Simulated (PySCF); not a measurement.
Compound: C7H5N.
Geometry (GFN2-xTB, Å), atoms numbered from 1 in this order:
```
atom  x, y, z in Å
N1    -1.532   -2.403    1.394
C2    -1.009   -1.587    0.784
C3    -0.359   -0.576    0.031
C4     0.979   -0.874   -0.629
C5     1.598    0.163   -0.077
C6     0.383    0.650    0.678
C7    -0.558    1.503   -0.141
C8    -1.190    0.473   -0.693
H9     1.247   -1.655   -1.313
H10    2.584    0.581   -0.148
H11    0.448    0.807    1.748
H12   -0.618    2.569   -0.243
H13   -1.978    0.348   -1.409
```

The closed-shell SCF was solved with PySCF and density fitting under several settings on one GFN2-xTB geometry (grid level 2 and gas phase unless stated).

```
      settings  basis functions  SCF cycles     E (Eh)  HOMO (eV)  LUMO (eV)  dipole (D)
 PBE0/pcSseg-1              161          15  -323.9358      -7.72      -1.10        4.46
PBE0/def2-SVPD              200          15  -323.7523      -7.73      -1.15        4.55
    PBE0/3-21G               82          14  -322.1836      -7.54      -0.62        4.14
```

Estimate the row for these settings: WP04/aug-cc-pVDZ, IEF-PCM dimethylsulfoxide, level shift 0.2 Eh.

```csv
settings,basis functions,SCF cycles,E (Eh),HOMO (eV),LUMO (eV),dipole (D)
"WP04/aug-cc-pVDZ, IEF-PCM dimethylsulfoxide, level shift 0.2 Eh",229,11,-332.1512,-8.43,-2.85,5.93
```

Over all rows, what range does the HOMO–LUMO gap span?

From 5.58 eV (WP04/aug-cc-pVDZ, IEF-PCM dimethylsulfoxide, level shift 0.2 Eh) to 6.92 eV (PBE0/3-21G). The functional of the narrowest has 12 % exact exchange, that of the widest 25 % exact exchange.

And the dipole moment?

From 4.14 D (PBE0/3-21G) to 5.93 D (WP04/aug-cc-pVDZ, IEF-PCM dimethylsulfoxide, level shift 0.2 Eh); the largest is 1.43 times the smallest, and the median is 4.50 D.

Compare two rows with the functional PBE0: PBE0/pcSseg-1 and PBE0/3-21G. Which energy is lower, and by how much?

PBE0/pcSseg-1 (161 functions) lies 1.7522 Eh or 1100 kcal/mol below PBE0/3-21G (82 functions).

Whole jobs, the steps after the SCF included, on Arm Neoverse N1, one thread (shared host):

| settings | work after the SCF | wall time | peak memory |
| --- | --- | --- | --- |
| PBE0/pcSseg-1 | shieldings, ring-centre shieldings, charges and field gradients | 32 s | 0.73 GiB |
| PBE0/def2-SVPD | 6 singlets by full TDDFT, 2 Tamm–Dancoff triplets, polarisability | 49 s | 0.83 GiB |
| PBE0/3-21G | shieldings, ring-centre shieldings | 9.8 s | 0.52 GiB |
| WP04/aug-cc-pVDZ, IEF-PCM dimethylsulfoxide, level shift 0.2 Eh | shieldings, ring-centre shieldings, charges and field gradients | 65 s | 0.88 GiB |

Cycle counts include a coarse-grid stage where the run had one. WP04 was designed for NMR shieldings or shifts; total energies of different functionals aren't comparable. The species at its GFN2-xTB geometry.
